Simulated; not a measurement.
Species: Cs2+. Configuration: [Kr] 4d9 5s2 5p5 4f1 (not the ground configuration).

Method: scalar-relativistic Kohn-Sham, LDA (Slater exchange, Perdew-Wang correlation), spin-polarised, spherical densities, finite nucleus; open shells are filled with parallel spins first (spin-orbit coupling, left out, can overturn this in heavy ions); Fermi nuclear charge, rms radius 4.8041 fm; computed with a radial shooting solver on a logarithmic mesh with Libxc functionals.

Energy parts (hartree):
total: -7776.4337
kinetic: 8190.9345
electron-nucleus: -18781.0307
Hartree: 2998.6434
exchange-correlation: -184.9809

Orbitals (lengths in bohr, moments of r in powers of bohr; r(max) is where P^2 peaks):
orbital  occ.  eigenvalue (hartree)   <1/r>   r(max)
1s up       1             -1315.058   59.34  0.01680
1s down     1             -1315.055   59.34  0.01680
2s up       1             -207.1419   13.63  0.09498
2s down     1             -207.1263   13.63  0.09498
2p up       3             -186.0301   13.00  0.07620
2p down     3             -186.0167   13.00  0.07620
3s up       1             -43.75181   4.911   0.2728
3s down     1             -43.73509   4.912   0.2728
3p up       3             -36.95621   4.666   0.2667
3p down     3             -36.93865   4.667   0.2667
3d up       5             -26.95718   4.424   0.2201
3d down     5             -26.93761   4.425   0.2201
4s up       1              -8.92937   2.027   0.6414
4s down     1              -8.86820   2.028   0.6412
4p up       3              -6.74391   1.867   0.6712
4p down     3              -6.68241   1.867   0.6710
4d up       5              -3.55552   1.602   0.7168
4d down     4              -3.49392   1.602   0.7166
5s up       1              -1.65708  0.7897    1.506
5s down     1              -1.60663  0.7856    1.509
5p up       3              -1.12745  0.6724    1.709
5p down     2              -1.08283  0.6657    1.717
5d up       0              -0.48910  0.4534    2.368
5d down     0              -0.46136  0.4400    2.419
6s up       0              -0.45847  0.3275    3.609
6s down     0              -0.44430  0.3214    3.662
4f up       1              -0.38519  0.8970   0.8839
4f down     0              -0.33546  0.8628   0.8893

The highest occupied level is 4f up at -10.481 eV. The configuration is held as typed, so some empty levels lie below it. Summed over all electrons, <r^2> = 44.91 bohr^2, which gives a Langevin (diamagnetic) susceptibility term of -35.6 x 10^-6 cm^3/mol.

Timing: the calculation behind this needed 0.25 s of wall time on one thread (processor not recorded).
